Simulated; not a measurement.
Consider the formal exchange of groups at the Hf–C bond: `[F][Hf]([F])([F])[c]1ccccc1` + `CSCN` → `C[S][Hf]([F])([F])[F]` + `NCc1ccccc1`.

Calculated with an electronic-structure code (gas phase, PBE0-D4/def2-TZVP geometries, no zero-point term in ΔE). CCSD(T)/CBS is the MP2 limit (def2-TZVPP, def2-QZVPP) plus CCSD(T) − MP2 in def2-TZVPP, frozen cores. DFT in def2-TZVPP. HSE06 is defined as in plane-wave codes. def2 core potentials past Kr. For Hf outer-core shells are correlated without core-valence functions, which leaves a few kJ/mol of doubt a bond. One conformer a species, not always the lowest. Close contacts that the SMILES don't draw, and that count in the energies: H···Hf 2.70 Å in `C[S][Hf]([F])([F])[F]`.

`[F][Hf]([F])([F])[c]1ccccc1`:

Cartesian coordinates in Å:
```
F -1.612 3.270 -0.708
Hf -0.355 2.155 -1.601
F -0.999 1.512 -3.271
F 1.345 2.982 -1.811
C -0.070 0.409 -0.299
C 0.812 -0.621 -0.654
C 0.997 -1.726 0.161
C 0.300 -1.826 1.357
C -0.579 -0.822 1.734
C -0.760 0.282 0.914
H 1.372 -0.570 -1.585
H 1.685 -2.511 -0.135
H 0.443 -2.690 1.996
H -1.124 -0.900 2.668
H -1.455 1.055 1.232
```

`CSCN`:

```xyz
11

C    -0.741    1.415    0.435
S     0.861    1.076   -0.304
C     0.974   -0.720    0.009
N     0.056   -1.584   -0.673
H    -1.545    0.884   -0.079
H    -0.748    1.159    1.497
H    -0.923    2.485    0.334
H     0.887   -0.882    1.086
H     1.998   -0.971   -0.278
H    -0.894   -1.444   -0.355
H     0.075   -1.420   -1.672
```

`C[S][Hf]([F])([F])[F]`:

Cartesian coordinates in Å:
```
C -0.380 0.043 1.505
S 1.261 -0.440 0.851
Hf 0.490 -0.082 -1.406
F -1.011 -1.209 -1.715
F 1.897 -0.461 -2.619
F -0.096 1.720 -1.568
H -0.792 -0.793 2.067
H -0.257 0.909 2.153
H -1.111 0.312 0.732
```

`NCc1ccccc1`:

Cartesian coordinates in Å:
```
N -2.126 -1.003 -1.397
C -1.881 -0.437 -0.075
C -0.455 -0.027 0.185
C -0.014 1.255 -0.130
C 1.313 1.615 0.046
C 2.223 0.693 0.544
C 1.794 -0.585 0.870
C 0.466 -0.939 0.692
H -1.537 -1.817 -1.536
H -1.856 -0.336 -2.111
H -2.540 0.427 0.047
H -2.193 -1.175 0.669
H -0.724 1.983 -0.513
H 1.638 2.619 -0.201
H 3.260 0.973 0.685
H 2.497 -1.307 1.270
H 0.135 -1.939 0.957
```

CCSD(T)/CBS gives -29.1 kcal/mol.

Question: Another level gave -29.1 kcal/mol. Which?
A. BLYP/def2-TZVPP
B. HSE06/def2-TZVPP
C. PBE-D4/def2-TZVPP
D. r2SCAN0-D4/def2-TZVPP

Answer: B. HSE06 -29.1, BLYP -26.9, r2SCAN0-D4 -30.4, PBE-D4 -28.1 kcal/mol.

Largest T1 diagnostic among the species: 0.016.

From PBE to PBE0 (25 % exact exchange), in def2-TZVPP and without D4, ΔE moves by −1.2 kcal/mol. At CCSD(T), def2-SVP lies +0.8 kcal/mol from the extrapolated value and def2-TZVPP +0.1 kcal/mol. Leaving LDA and LC-ωPBE aside and taking each functional with its dispersion term where it has one, the values, not all of them listed here, spread over 3.7 kcal/mol, from B97M-V to BLYP-D4. LDA lies −2.1 kcal/mol from PBE without D4.

CCSD(T)/CBS has its own doubt, a few kJ/mol and more with outer-core shells, so smaller differences from it don't rank the levels.

Wall times of runs on species here (9 to 17 atoms): BLYP-D4/def2-TZVPP single point (4 runs), 2.9 to 4 s each on 2 to 4 threads, plus one NVIDIA H100 GPU for 2 of the runs; PBE0-D4/def2-TZVPP single point (4 runs), 4 to 6 s each on 2 to 4 threads, plus one NVIDIA H100 GPU for 2 of the runs; CCSD(T)/def2-SVP single point (4 runs), 5.5 to 23 s each on 2 to 4 threads, plus one NVIDIA H100 GPU for 2 of the runs; MP2/def2-QZVPP single point (4 runs), 4.6 to 34 s each on 2 to 4 threads, plus one NVIDIA H100 GPU for 3 of the runs; PBE0-D4/def2-TZVP relaxation (4 runs), 22 to 92 s each on 2 to 4 threads, plus one NVIDIA H100 GPU for 3 of the runs; PBE0-D4/def2-TZVP vibrational analysis (2 runs), 3.1 to 3.2 min each on 2 to 4 threads, plus one NVIDIA H100 GPU for one of the runs. They ran on AMD EPYC 7R13 or Arm Neoverse V1 (where recorded). Some hosts and some GPUs were shared, so the times are rough. The program was a development build.
